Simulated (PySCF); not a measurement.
# Frontier levels across methods

C2H6O2Si.
Cartesian coordinates in Å at the PBE0-D3(BJ)/def2-SVP level; atoms count from 1:
```
atom  x, y, z in Å
C1    -1.7730   -0.3516   -0.0028
Si2   -0.2402    0.6995    0.0895
O3     1.0342   -0.4358    0.3509
C4     2.2828    0.0027    0.4542
O5     2.6088    1.1550    0.3871
H6    -2.6647    0.2809   -0.1344
H7    -1.7189   -1.0508   -0.8509
H8    -1.9003   -0.9373    0.9203
H9    -0.2797    1.6452    1.2381
H10    0.0188    1.4219   -1.1859
H11    2.9916   -0.8379    0.6111
```

Basis pcSseg-2 throughout (PySCF), one geometry. The structure is a single PBE0-D3(BJ)/def2-SVP conformer in the gas phase; no vibrational or solvent corrections.

Question: How do the orbital energies, the gap and the dipole change with the method?

Answer: 
| method | kind | HOMO (eV) | LUMO (eV) | gap (eV) | μ (D) | SCF cycles |
| --- | --- | --- | --- | --- | --- | --- |
| OPBE | GGA | -6.64 | -1.17 | 5.47 | 2.58 | 16 |
| BLYP | GGA | -6.66 | -1.25 | 5.40 | 2.53 | 16 |
| PBE | GGA | -6.73 | -1.35 | 5.39 | 2.56 | 16 |
| B97-D | GGA | -6.76 | -1.25 | 5.51 | 2.55 | 16 |
| BP86 | GGA | -6.85 | -1.43 | 5.42 | 2.56 | 15 |
| KT3 | GGA | -6.88 | -1.24 | 5.64 | 2.52 | 16 |
| KT2 | GGA | -6.90 | -1.27 | 5.64 | 2.52 | 16 |
| LDA | LDA | -6.93 | -1.63 | 5.30 | 2.59 | 15 |
| B97-2 | global hybrid | -8.09 | -0.23 | 7.86 | 2.59 | 14 |
| B3LYP | global hybrid | -8.15 | -0.48 | 7.67 | 2.56 | 14 |
| PBE0 | global hybrid | -8.39 | -0.17 | 8.23 | 2.60 | 14 |
| mPW1PW91 | global hybrid | -8.43 | -0.19 | 8.24 | 2.59 | 14 |
| CAM-B3LYP | range-separated hybrid | -9.90 | 1.01 | 10.91 | 2.57 | 13 |
| BHandHLYP | global hybrid | -10.04 | 0.99 | 11.03 | 2.60 | 13 |
| wB97X-D | range-separated hybrid | -10.32 | 1.74 | 12.06 | 2.59 | 14 |
| LC-wPBE | range-separated hybrid | -11.21 | 2.29 | 13.50 | 2.59 | 15 |
| HF | Hartree–Fock | -12.66 | 2.61 | 15.27 | 2.67 | 11 |

The HOMO spans 6.02 eV, from OPBE down to HF, and the gap runs from 5.30 eV (LDA) to 15.27 eV (HF). Over the methods OPBE (0 %), BLYP (0 %), PBE (0 %), B97-D (0 %), BP86 (0 %), KT3 (0 %), KT2 (0 %), LDA (0 %), B97-2 (21 %), B3LYP (20 %), PBE0 (25 %), mPW1PW91 (25 %), BHandHLYP (50 %), HF (100 %), a straight line through the gap against the share of exact exchange rises by 1.01 eV for each 10 % (correlation coefficient 0.997). The dipole ranges from 2.52 D (KT2) to 2.67 D (HF). This basis has no diffuse functions.

The vertical ΔSCF ionisation energy at wB97X-D/def2-SVPD is 10.96 eV; −ε(HOMO) comes closest to it with LC-wPBE (11.21 eV).

Time and hardware: 18 timed runs behind this (inputs of 11 atoms) took 23 s to 1.8 min of wall time each (median 50 s), on one thread (processor not recorded). Of these: BHandHLYP/pcSseg-2 NMR shielding, 23 s; CAM-B3LYP/pcSseg-2 NMR shielding, 32 s; LDA/pcSseg-2 NMR shielding, 49 s; OPBE/pcSseg-2 NMR shielding, 64 s; PBE/pcSseg-2 NMR shielding, 65 s; TDDFT wB97X-D/def2-SVPD, 1.8 min. Each time covers all that its run computed.
